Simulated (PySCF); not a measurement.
## Correlation energy of At²⁺ (astatine, charge +2)

[Xe] 4f14 5d10 6s2 6p3, high-spin 4S determinant. Computed with PySCF 2.14 in aug-cc-pwCVTZ-PP with ECP60MDF (8s7p6d4f1g, 96 functions), with a scalar-relativistic core potential. Frozen: 5s2 5p6 5d10; 5 electrons correlated.

| level | correlation energy (mhartree) |
| --- | --- |
| CCSD | -66.90 |
| (T) | -1.53 |
| CCSD(T) | -68.43 |

Diagnostics: T1 = 0.0024, D1 = 0.0062, largest double amplitude 0.034.

Spin-orbit coupling is strong in this species (close to jj coupling), so the high-spin LS determinant is a model state, not a physical level.

Cost of the coupled-cluster step: of the order of 30 core-seconds, for 5 correlated electrons.

Iterations:

```
CC2 = 0
CCSD nocc = (np.int64(4), np.int64(1)), nmo = (87, 87)
frozen orbitals [[0, 1, 2, 3, 4, 5, 6, 7, 8], [0, 1, 2, 3, 4, 5, 6, 7, 8]]
max_cycle = 100
direct = 0
conv_tol = 1e-08
conv_tol_normt = 1e-06
diis_space = 8
diis_start_cycle = 0
Init t2, MP2 energy = -0.0574615670466855
Init E_corr(UCCSD) = -0.0574615670469032
cycle = 1  E_corr(UCCSD) = -0.0650697998599842  dE = -0.00760823281  norm(t1,t2) = 0.0261603
cycle = 2  E_corr(UCCSD) = -0.0664679759379998  dE = -0.00139817608  norm(t1,t2) = 0.00641086
cycle = 3  E_corr(UCCSD) = -0.066912422142992  dE = -0.000444446205  norm(t1,t2) = 0.00194026
cycle = 4  E_corr(UCCSD) = -0.0669042998199283  dE = 8.12232306e-06  norm(t1,t2) = 0.000208536
cycle = 5  E_corr(UCCSD) = -0.0669042000598338  dE = 9.97600945e-08  norm(t1,t2) = 2.08732e-05
cycle = 6  E_corr(UCCSD) = -0.0669042019871833  dE = -1.92734943e-09  norm(t1,t2) = 1.81544e-06
cycle = 7  E_corr(UCCSD) = -0.0669042065038609  dE = -4.51667768e-09  norm(t1,t2) = 1.8289e-07
UCCSD converged
E(UCCSD) = -260.4864742820139  E_corr = -0.06690420650386095
UCCSD(T) correction = -0.00153224096905715
```

Spin-orbit coupling is strong in this species, so the high-spin LS determinant is a model state.
